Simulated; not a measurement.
The numbers below are computed, except where a source is named.
All-electron atom: Rf97+ in [He] 2s2 2p3. Code: a radial shooting solver on a logarithmic mesh with Libxc functionals. Model: Dirac Kohn-Sham, PBEsol, spin-unpolarised, spherical densities, finite nucleus; open shells are shared between the two j in proportion to 2j + 1; Fermi nuclear charge, rms radius 5.95 fm (estimated from 0.836 A^(1/3) + 0.57 fm).

Unscreened Slater integrals over Kohn-Sham orbitals (eV). Large and small components are both included. Empty in this configuration: 3s1/2.

F0(2p3/2,2p3/2): 527.34
F2(2p3/2,2p3/2): 250.35
F0(2p3/2,2p1/2): 593.65
G2(2p3/2,2p1/2): 228.20
F0(2p3/2,2s1/2): 532.95
G1(2p3/2,2s1/2): 301.25
F0(2p3/2,1s1/2): 721.36
G1(2p3/2,1s1/2): 108.31
F0(2p3/2,3s1/2): 285.62
G1(2p3/2,3s1/2): 30.969
F0(2p1/2,2p1/2): 706.47
F0(2p1/2,2s1/2): 607.72
G1(2p1/2,2s1/2): 281.66
F0(2p1/2,1s1/2): 1008.1
G1(2p1/2,1s1/2): 145.67
F0(2p1/2,3s1/2): 302.99
G1(2p1/2,3s1/2): 31.385
F0(2s1/2,2s1/2): 551.02
F0(2s1/2,1s1/2): 826.88
G0(2s1/2,1s1/2): 123.19
F0(2s1/2,3s1/2): 290.13
G0(2s1/2,3s1/2): 32.087
F0(1s1/2,1s1/2): 2356.0
F0(1s1/2,3s1/2): 359.96
G0(1s1/2,3s1/2): 30.190
F0(3s1/2,3s1/2): 221.46

The run behind this took 0.07 s of wall time on one thread (processor not recorded).
